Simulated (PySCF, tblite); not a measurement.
Isomers of C2H10N2OSi2. Method: GFN2-xTB as coded in tblite; computed harmonic values from a numerical Hessian at the method's own geometry, unscaled. Against measured fundamentals such values can be off by several per cent, at times by over 20. Modes of hydrogen on silicon can be 10 to 20 % off. One conformer each.

Electronic energies: PBE0/pcSseg-1 single points on the GFN2-xTB geometries (PySCF, gas phase).

```json
{"SMILES": "C[SiH2]NC(=O)[SiH2]N", "electronic energy, lowest = 0 (kJ/mol)": "0.0"}
{"SMILES": "N[Si@@H]1COC[SiH2]N1", "electronic energy, lowest = 0 (kJ/mol)": "28.7"}
{"SMILES": "CC(=O)N[SiH2][SiH2]N", "electronic energy, lowest = 0 (kJ/mol)": "3.2"}
```

Q: How do GFN2-xTB zero-point energies change the relative energies?

A: 
```tsv
SMILES	ZPE (kJ/mol)	of it from modes above 1550 cm⁻¹	electronic (kJ/mol)	with ZPE, lowest = 0 (kJ/mol)	lowest mode (cm⁻¹)	rings
C[SiH2]NC(=O)[SiH2]N	314.0	180.2	0.0	0.0	35	0
CC(=O)N[SiH2][SiH2]N	317.3	178.5	3.2	6.5	39	0
N[Si@@H]1COC[SiH2]N1	326.9	171.6	28.7	41.6	45	1
```

The zero-point energies span 12.9 kJ/mol, from `C[SiH2]NC(=O)[SiH2]N` to `N[Si@@H]1COC[SiH2]N1`. The order is unchanged.

Q: And how do the electronic energies of GFN2-xTB itself compare?

A: `C[SiH2]NC(=O)[SiH2]N` 31.4; `CC(=O)N[SiH2][SiH2]N` 0.0; `N[Si@@H]1COC[SiH2]N1` 19.4 kJ/mol, lowest = 0. Against the energies above, taken from the same isomer `C[SiH2]NC(=O)[SiH2]N`, the largest difference is 40.7 kJ/mol.

Q: What do entropy and thermal enthalpy add at 298.15 K and 1 bar (rigid rotor, harmonic oscillator, one conformer each)?

A: 
| SMILES | point group | symmetry number | S (J/(mol K)) | H − H(0) (kJ/mol) | ZPE + H − H(0) − TS (kJ/mol) |
| --- | --- | --- | --- | --- | --- |
| C[SiH2]NC(=O)[SiH2]N | C1 | 1 | 444.9 | 33.14 | 214.5 |
| CC(=O)N[SiH2][SiH2]N | C1 | 1 | 436.7 | 32.01 | 219.1 |
| N[Si@@H]1COC[SiH2]N1 | C1 | 1 | 403.5 | 28.63 | 235.2 |

Wall times with 17 atoms in the input: PBE0/pcSseg-1 NMR shielding in PySCF (3 runs), 48 to 66 s each. They ran on one thread of Arm Neoverse N1 or Intel Xeon at 2.5 GHz. The hosts were shared with other jobs, which can slow a run.
